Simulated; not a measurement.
Reactions of AlH₂IO, SMILES `[OH][AlH][I]`.

Program: an electronic-structure code. Geometries: PBE0-D4/def2-TZVP. ΔE: electronic, gas phase. CCSD(T)/CBS adds triple-zeta CCSD(T) − MP2 to the extrapolated MP2 energy (def2 sets, frozen cores). This one scheme is used for every species, atoms too. DFT in def2-TZVPP. Open shells (•) are unrestricted, without spin–orbit coupling. Spin–orbit coupling would lower the free atoms: a little for Al, O; strongly for I. Elements past krypton have def2 core potentials. For I, Se outer-core shells are correlated without core-valence functions, so the limit isn't a true one: a few kJ/mol of doubt a bond, and 10 to 20 or more in all where bonds break to atoms. Scalar relativity is left out up to krypton. Each species was taken in one conformer, which may not be the lowest. Close contacts that the SMILES don't draw, and that count in the energies: F···Al 2.04 Å in `[OH][AlH][S]BF`.

```tsv
reaction	ωB97X-V (kJ/mol)
`[OH][AlH][I]` + CH₄ → `[CH3][AlH][I]` + H₂O	144
`[OH][AlH][I]` + NH₃ → `[NH2][AlH][OH]` + HI	64
`[OH][AlH][I]` + `C[SeH]` → `C[Se][AlH][OH]` + HI	43
`[OH][AlH][I]` + `CC` → `C[CH2][AlH][I]` + H₂O	152
`[OH][AlH][I]` + `N[SiH3]` → `[OH][AlH][NH][SiH3]` + HI	55
`[OH][AlH][I]` + `COC` → `CO[CH2][AlH][OH]` + HI	180
`[OH][AlH][I]` + `CCO` → `CC[O][AlH][I]` + H₂O	0
`[OH][AlH][I]` + `FBS` → `[OH][AlH][S]BF` + HI	33
`[OH][AlH][I]` + H₂ → `[AlH2][I]` + H₂O	122
`[OH][AlH][I]` → Al• + 2 H• + I• + O•	1545
```

Question: Give the CCSD(T)/CBS values in the same order. (Best estimate.)

Answer: The calculation gave: 141, 68, 41, 147, 56, 185, -4, 31, 123, 1568 kJ/mol.

Largest T1 diagnostic: 0.018, for Al•.

Wall-clock times of runs on species here (2 to 12 atoms): PBE0-D4/def2-TZVPP single point (21 runs), 0.05 to 4.5 s each; wB97X-V/def2-TZVPP single point (21 runs), 0.15 to 12 s each; CCSD(T)/def2-TZVPP single point (21 runs), 0.1 s to 7.2 min each; PBE0-D4/def2-TZVP vibrational analysis (18 runs), 0.15 s to 2.9 min each. They ran on 2 to 4 threads of various AMD EPYC, Arm Neoverse and Intel Xeon processors (where recorded). Some hosts were shared with other jobs. The program was a development build.
